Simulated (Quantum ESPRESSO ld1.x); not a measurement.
Problem. Pa I, 91 electrons, occupied as [Rn] 6d1 7s2 7p2 (not the ground configuration). Method: scalar-relativistic Kohn-Sham, LDA (Slater exchange, Perdew-Wang correlation), spin-polarised, spherical densities, point nucleus; open shells are filled with parallel spins first; computed with ld1.x of Quantum ESPRESSO 7.5. Some entries of the table are withheld. Estimate them.

orbital,occ.,eigenvalue (eV),<1/r> (bohr^-1),<r> (bohr)
1s up,1,-112985,120.6,0.01387
1s down,1,-112985,120.6,0.01387
2s up,1,-21050.0,28.39,0.05825
2s down,1,-21050.0,28.39,0.05825
2p up,3,-17551.4,23.81,0.05414
2p down,3,-17551.3,23.81,0.05414
3s up,1,-5305.41,10.47,0.1503
3s down,1,-5305.40,10.47,0.1503
3p up,3,-4332.11,9.177,0.1543
3p down,3,-4332.09,9.177,0.1543
3d up,5,-3474.86,8.528,0.1403
3d down,5,-3474.84,8.528,0.1403
4s up,1,-1352.14,4.564,0.3260
4s down,1,-1352.11,4.564,0.3260
4p up,3,-1034.14,4.021,0.3509
4p down,3,-1034.11,4.021,0.3509
4d up,5,-710.012,3.633,0.3644
4d down,5,-709.979,3.633,0.3644
4f up,7,-364.497,3.288,0.3622
4f down,7,-364.462,3.288,0.3622
5s up,1,-309.722,2.053,0.6806
5s down,1,-309.642,2.053,0.6806
5p up,3,-211.604,1.773,0.7659
5p down,3,-211.522,1.773,0.7658
5d up,5,-107.287,1.469,0.8997
5d down,5,-107.188,1.470,0.8993
6s up,1,-56.7878,0.9000,1.467
6s down,1,-56.4562,0.9023,1.464
6p up,3,-31.6701,0.7332,1.770
6p down,3,-31.1863,0.7365,1.762
6d up,1,-7.9309,0.4909,2.612
7s up,1,-7.7774,0.3585,(1)
6d down,0,-7.1676,0.4961,2.589
7s down,1,-6.8711,0.3586,(2)
7p up,2,-3.1942,0.2627,(3)
7p down,0,-2.3941,0.2527,(4)

Solution. 
(1) 7s up <r> (bohr): 3.529
(2) 7s down <r> (bohr): 3.539
(3) 7p up <r> (bohr): 4.757
(4) 7p down <r> (bohr): 4.962

Run time: the run behind this took 1.2 s (wall time) on one thread (processor not recorded).
